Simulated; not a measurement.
One change: `CC[O][SbH][CH3]` becomes `CC[O][SnH2][CH3]`.

PBE0-D4/def2-TZVP geometries, multiplicity 1. Each molecule was computed in one conformer, which needn't be the lowest.

Elements past krypton have def2 core potentials.

```csv
property,`CC[O][SbH][CH3]`
HOMO–LUMO gap (ωB97M-V/def2-TZVPP) / eV,10.34
HOMO energy (PBE0/def2-TZVPP) / eV,-7.14
HOMO–LUMO gap (PBE/def2-TZVPP) / eV,4.49
HOMO energy (B3LYP/def2-TZVPP) / eV,-6.97
LUMO energy (B3LYP/def2-TZVPP) / eV,-0.87
LUMO energy (PBE0/def2-TZVPP) / eV,-0.64
```

**Question.** Give the same properties after the change, and the shifts. (Best estimate.)

**Answer.** The calculation gave: 
```json
{"property": "HOMO–LUMO gap (ωB97M-V/def2-TZVPP) / eV", "`CC[O][SnH2][CH3]`": "11.05", "shift": "0.71"}
{"property": "HOMO energy (PBE0/def2-TZVPP) / eV", "`CC[O][SnH2][CH3]`": "-7.27", "shift": "-0.13"}
{"property": "HOMO–LUMO gap (PBE/def2-TZVPP) / eV", "`CC[O][SnH2][CH3]`": "4.97", "shift": "0.48"}
{"property": "HOMO energy (B3LYP/def2-TZVPP) / eV", "`CC[O][SnH2][CH3]`": "-7.05", "shift": "-0.08"}
{"property": "LUMO energy (B3LYP/def2-TZVPP) / eV", "`CC[O][SnH2][CH3]`": "-0.25", "shift": "0.62"}
{"property": "LUMO energy (PBE0/def2-TZVPP) / eV", "`CC[O][SnH2][CH3]`": "-0.01", "shift": "0.63"}
```

With PBE0 the HOMO falls by 0.13 eV and the LUMO rises by 0.63 eV, so the gap widens by about 0.76 eV. PBE moves the HOMO by 0.20 eV and ωB97M-V by -0.40 eV.

B3LYP here is the variant with VWN-RPA as its local correlation; programs differ in this.

Spin–orbit coupling is left out; it splits and shifts lone-pair levels of the heavy atoms by tenths of an eV.

Positive LUMOs are unbound, so they and the gaps depend on the basis.

Wall-clock times of runs on species here (14 to 15 atoms): PBE0-D4/def2-TZVPP single point (2 runs), 2.1 to 16 s each; wB97M-V/def2-TZVPP single point (2 runs), 6 to 21 s each; PBE0-D4/def2-TZVP relaxation (2 runs), 21 to 60 s each. They ran on one NVIDIA H100 GPU, with 2 threads of AMD EPYC 7R13. The hosts and some GPUs were shared with other jobs. The program was a development build.
